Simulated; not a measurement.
Ac2+, 87 electrons, occupied as [Rn] 7s1 (the NIST ground configuration). Calculated with a radial shooting solver on a logarithmic mesh with Libxc functionals: Dirac Kohn-Sham, LDA (Slater exchange, VWN5 correlation), spin-unpolarised, spherical densities, point nucleus.

Radial electron density D(r) = 4 pi r^2 rho(r):

| r (bohr) | D(r) (e/bohr) |
|---|---|
| 0.00233 | 55.44 |
| 0.002735 | 65.76 |
| 0.003209 | 77.05 |
| 0.003736 | 88.37 |
| 0.004384 | 100.4 |
| 0.005145 | 112.0 |
| 0.005989 | 121.7 |
| 0.007029 | 129.7 |
| 0.008248 | 134.5 |
| 0.009602 | 135.7 |
| 0.01127 | 133.4 |
| 0.01322 | 128.4 |
| 0.01539 | 123.1 |
| 0.01807 | 119.5 |
| 0.0212 | 120.8 |
| 0.02468 | 128.1 |
| 0.02896 | 141.5 |
| 0.03399 | 157.1 |
| 0.03957 | 168.1 |
| 0.04643 | 170.3 |
| 0.05449 | 161.4 |
| 0.06343 | 147.6 |
| 0.07444 | 137.7 |
| 0.08735 | 140.7 |
| 0.1025 | 154.2 |
| 0.1193 | 164.1 |
| 0.14 | 157.1 |
| 0.1643 | 132.0 |
| 0.1913 | 107.3 |
| 0.2245 | 98.96 |
| 0.2635 | 108.6 |
| 0.3067 | 116.2 |
| 0.36 | 105.6 |
| 0.4224 | 79.11 |
| 0.4918 | 54.72 |
| 0.5771 | 40.68 |
| 0.6772 | 35.67 |
| 0.7884 | 31.53 |
| 0.9252 | 24.54 |
| 1.086 | 17.15 |
| 1.264 | 12.22 |
| 1.483 | 9.203 |
| 1.741 | 7.031 |
| 2.026 | 5.003 |
| 2.378 | 3.057 |
| 2.791 | 1.678 |
| 3.275 | 0.9025 |
| 3.812 | 0.5159 |
| 4.474 | 0.2735 |
| 5.25 | 0.1203 |
| 6.112 | 0.04186 |
| 7.172 | 0.009611 |
| 8.417 | 0.001439 |
| 9.798 | 0.0001511 |

D(r) has 4 maxima, at r = 0.00937, 0.0443, 0.123, 0.307 bohr, and minima at 0.0190, 0.0781, 0.219 bohr, inside which lie 2.06, 10.95, 30.08 electrons.

Time and hardware: the calculation behind this needed 0.25 s of wall time on one thread (processor not recorded).
